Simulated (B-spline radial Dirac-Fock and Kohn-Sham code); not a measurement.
**Relativistic shifts of the levels of Fr⁴³⁺**

System: Fr⁴³⁺ in the configuration 1s2 2s2 2p6 3s2 3p6 3d10 4s2 4p6 4d8.

Both columns are ΔSCF binding energies of the configuration average from an atomic code on a B-spline grid: non-relativistic Hartree-Fock with a point nucleus, and Dirac-Fock with a finite nucleus and the Coulomb interaction alone, averaged over the two j levels with weights 2j+1.

```csv
shell,Hartree-Fock (eV),Dirac-Fock (eV),shift (eV),shift (%)
1s,91918.9,103712.4,+11793.44,+12.83
2s,17479.4,20706.4,+3226.95,+18.46
2p,16916.9,18027.4,+1110.45,+6.56
3s,5768.2,6616.4,+848.14,+14.70
3p,5502.5,5834.3,+331.79,+6.03
4s,2607.4,2885.8,+278.45,+10.68
4p,2482.3,2596.6,+114.29,+4.60
4d,2262.3,2268.5,+6.17,+0.27
```

Relativity binds 1s, 2s, 2p, 3s, 3p, 4s, 4p, 4d more strongly, among those listed most of all 2s in relative terms.

Values without a named source are computed, but for edge energies of neutral atoms, which are taken from tables.
